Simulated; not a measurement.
Species: the magnesium ion Mg4+. Configuration: 1s1.75 2s2 2p4 3d0.25 (fractional occupations, a model configuration). Calculated with a radial shooting solver on a logarithmic mesh with Libxc functionals: scalar-relativistic Kohn-Sham, LDA (Slater exchange, Perdew-Wang correlation), spin-polarised, spherical densities, point nucleus; open shells are filled with parallel spins first.

Local quantities along the radius. ELF = 1/(1 + alpha^2) is the electron localisation function; alpha = (tau - tau_W)/tau_unif compares the Pauli kinetic energy density with that of the uniform gas (summed over spins); -r V(r) is the screened charge that the Kohn-Sham potential of spin up presents (atomic units). tau is taken from the large components.

r (bohr),ELF,alpha,-r V(r)
0.005934,1.000,0.008262,11.86
0.007543,1.000,0.008657,11.82
0.009513,1.000,0.009194,11.77
0.012,1.000,0.009941,11.71
0.01525,1.000,0.01104,11.63
0.01923,1.000,0.01256,11.53
0.02445,1.000,0.01492,11.40
0.03083,1.000,0.01844,11.24
0.0392,0.999,0.02438,11.05
0.04943,0.999,0.03439,10.81
0.06234,0.997,0.05311,10.53
0.07925,0.991,0.09360,10.19
0.09995,0.967,0.1847,9.802
0.1271,0.846,0.4262,9.350
0.1602,0.496,1.008,8.862
0.2037,0.205,1.968,8.310
0.2569,0.198,2.015,7.750
0.324,0.435,1.139,7.172
0.4118,0.738,0.5953,6.566
0.5194,0.852,0.4169,6.005
0.6603,0.868,0.3894,5.503
0.8327,0.807,0.4892,5.120
1.059,0.517,0.9662,4.821
1.335,0.077,3.457,4.601
1.684,0.009,10.39,4.461
2.14,0.009,10.48,4.401
2.699,0.008,11.06,4.356
3.431,0.003,17.64,4.282
4.327,0.001,41.73,4.190
5.501,0.000,170.2,4.100

On this mesh the ELF has minima near r = 0.23 bohr, which separate the shells, and maxima near 0.59 (0.87).

Self-consistent cycle (total energy in hartree, residual of the potential): 1: -178.556232, 4e+00; 2: -179.034704, 3e+00; 3: -179.356022, 1e-01; 4: -179.357419, 8e-02; 5: -179.357824, 1e-02; 6: -179.357840, 4e-04; 7: -179.357840, 1e-04; 8: -179.357840, 7e-06; 9: -179.357840, 3e-06; 10: -179.357840, 2e-06; 11: -179.357840, 9e-07; 12: -179.357840, 3e-09; 13: -179.357840, 1e-09.

Time and hardware: the calculation behind this took 0.15 s of wall time on one thread (processor not recorded).
